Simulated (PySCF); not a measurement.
A side-by-side comparison of computed properties.

First species: diallyl carbonate, C₇H₁₀O₃.
Z-matrix (Å and degrees, PBE0-D3(BJ)/def2-SVP geometry), rows numbered from 1:
```
C 
C   1  1.3321
C   2  1.4896  1  124.33
O   3  1.4259  2  108.44  1   130.04
C   4  1.3279  3  115.35  2   169.60
O   5  1.2024  4  125.51  3     0.27
O   5  1.3300  4  108.32  3  -179.13
C   7  1.4296  5  115.53  4  -174.73
C   8  1.4945  7  111.02  5    83.65
C   9  1.3321  8  123.51  7  -116.57
H   1  1.0928  2  121.55  3   177.15
H   1  1.0949  2  121.44  3    -2.44
H   2  1.0962  1  120.18  3  -178.08
H   3  1.1035  2  111.18  1  -110.54
H   3  1.1020  2  111.63  1     8.92
H   8  1.0995  7  104.52  5  -156.42
H   8  1.0997  7  109.64  5   -39.29
H   9  1.0964  8  116.03  7    62.15
H  10  1.0932  9  121.49  8  -179.98
H  10  1.0943  9  121.17  8     0.43
```

Second species: sec-butylamine, C4H11N.
InChI=1S/C4H11N/c1-3-4(2)5/h4H,3,5H2,1-2H3/t4-/m1/s1

Levels: CAM-B3LYP/def2-SVPD for HOMO energy, LUMO energy, HOMO–LUMO gap and static isotropic polarisability; TDDFT CAM-B3LYP/def2-SVPD for lowest singlet excitation; TDA CAM-B3LYP/def2-SVPD for lowest triplet excitation (Tamm–Dancoff); ΔSCF CAM-B3LYP/def2-SVPD for vertical ionisation energy. Geometries: PBE0-D3(BJ)/def2-SVP. Each structure is a single optimised conformer of the isolated species, non-relativistic unless stated; the electronic structure was computed with PySCF and density fitting.

Dipoles, sizes and rotational constants follow the conformer. The torsions of the flexible species, by atom-mapped SMILES:
- `[CH3:1][CH2:2][C@@H:3]([CH3:4])[NH2:5]`: C1–C2–C3–C4 62°, H–N5–C3–C2 178°, H–N5–C3–C2 61°

The conformers of `C=CCOC(=O)OCC=C` aren't listed.

| property | column X | column Y |
| --- | --- | --- |
| HOMO energy | -9.23 eV | -8.35 eV |
| LUMO energy | 0.84 eV | 1.41 eV |
| HOMO–LUMO gap | 10.07 eV | 9.76 eV |
| lowest singlet excitation | 7.12 eV | 6.42 eV |
| lowest triplet excitation (Tamm–Dancoff) | 4.34 eV | 6.11 eV |
| static isotropic polarisability | 96.9 au | 60.6 au |
| vertical ionisation energy | 9.96 eV | 9.35 eV |

(1) Which column belongs to which species?

(2) How does each property change from the first species to the second?

## Answers

(1) Column X is the first species and column Y the second. The first has 20 atoms and 76 electrons, the second 16 and 42.

(2) HOMO energy +0.88 eV; LUMO energy +0.57 eV; HOMO–LUMO gap -0.31 eV; lowest singlet excitation -0.70 eV; lowest triplet excitation (Tamm–Dancoff) +1.77 eV; static isotropic polarisability -36.3 au; vertical ionisation energy -0.61 eV.

On the first: S1 lies 2.95 eV below the HOMO–LUMO gap. The vertical singlet–triplet gap S1 − T1 is 2.78 eV (TDDFT singlet less Tamm–Dancoff triplet).

On the second: S1 lies 3.34 eV below the HOMO–LUMO gap; its leading configuration is HOMO→LUMO, weight 0.65. In wavenumbers S1 is 51700 cm⁻¹ (1 eV = 8065.54 cm⁻¹).

Cost: of two timed runs behind this (TDDFT CAM-B3LYP/def2-SVPD; inputs of 16 to 20 atoms), the shorter took 50 s of wall time and the longer 7.9 min, on one thread (processor not recorded).
